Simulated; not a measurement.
Program: an electronic-structure code.

The input (input.yaml):

```yaml
crystal:
  periodic: [false, false, false]
  atoms:
    - { symbol: Al, position_ang: [-0.467505, -0.251851, -0.147493] }
    - { symbol: C, position_ang: [0.0912, 1.62719, -0.008598] }
    - { symbol: "N", position_ang: [-1.325377, -1.03134, 1.20489] }
    - { symbol: "N", position_ang: [-0.342824, -1.108408, -1.7042] }
    - { symbol: H, position_ang: [2.524393, 0.67286, 0.801274] }
    - { symbol: Cl, position_ang: [2.629419, -0.611172, 0.896313] }
    - { symbol: H, position_ang: [-0.733136, 2.305713, -0.290594] }
    - { symbol: H, position_ang: [0.934504, 1.866645, -0.680301] }
    - { symbol: H, position_ang: [0.384202, 1.904112, 1.019479] }
    - { symbol: H, position_ang: [-1.696333, -1.976011, 1.213319] }
    - { symbol: H, position_ang: [-1.4613, -0.607807, 2.11709] }
    - { symbol: H, position_ang: [-0.647099, -2.058576, -1.890436] }
    - { symbol: H, position_ang: [0.109855, -0.731554, -2.530646] }
basis:
  gaussian: { orbitals: def2-SVP }
hamiltonian:
  xc: b3lyp
  dispersion: d4
neb:
  order_check: false
  images: 9
  f_tol: 0.5
  max_iterations: 8
  final_atoms:
    - { symbol: Al, position_ang: [0.11441383, -1.25645079, 0.08965522] }
    - { symbol: C, position_ang: [0.57115902, 1.99507189, 0.08262091] }
    - { symbol: "N", position_ang: [-1.12820134, -1.16932392, 1.34409277] }
    - { symbol: "N", position_ang: [-0.23705572, -1.2773841, -1.64331759] }
    - { symbol: H, position_ang: [1.60834034, 1.81146281, 0.39667958] }
    - { symbol: Cl, position_ang: [2.13576099, -1.39519842, 0.69704663] }
    - { symbol: H, position_ang: [0.38816731, 1.4944978, -0.88026518] }
    - { symbol: H, position_ang: [0.39777911, 3.07569606, -0.0283169] }
    - { symbol: H, position_ang: [-0.11736771, 1.58953028, 0.840134] }
    - { symbol: H, position_ang: [-2.13089001, -1.13000897, 1.19407133] }
    - { symbol: H, position_ang: [-0.92300746, -1.16589842, 2.33799562] }
    - { symbol: H, position_ang: [-1.15696034, -1.23245816, -2.06941069] }
    - { symbol: H, position_ang: [6.47786098, 4.66026495, 3.63911132] }
  initial_path: idpp
```

Run as:

```bash
$ dft run input.yaml --threads 2 --pin off --max-ram 3072MiB --backend cpu --events-out ev --progress --plain --runs-dir out
```

Problem. Is this a sound run?

Solution. One atom of the last end point was typed 6 Å (or 6 cell lengths) along each axis away from where it belongs. The program accepted the input, but its numbers aren't properties of this system. The run was cut off at its time limit.

```
NEB end point (image 0): max|allowed force component| = 1.298e-2 eV/Å (the criterion of neb.relax_end_points is 1.000e-1)
WARN: NEB end point (image 10): max|allowed force component| = 5.517e-1 eV/Å (the criterion of neb.relax_end_points is 1.000e-1). That is over neb.f_tol: it is no minimum, so the barrier can be far off. Relax it first
NEB iter   1: max|band force component| = 4.339e0 eV/Å  barrier→ = 11.1316 eV  barrier← = 5.1148 eV  Δτ_max = 0.2000 Å  (1423 SCF iters)
NEB iter   2: max|band force component| = 4.258e0 eV/Å  barrier→ = 9.6778 eV  barrier← = 3.6610 eV  Δτ_max = 0.2000 Å  (520 SCF iters)
Error: SIGTERM received: run cancelled behind 543 evaluations of the mean field
```

Time and hardware: the B3LYP-D4/def2-SVP path search behind this (13 atoms in its input) was stopped at its time limit after 90 s of wall time on 2 threads of AMD EPYC 9R14 (Zen 4), with a peak memory of 0.3 GiB. The host was shared, so the time is rough. The program was a development build.
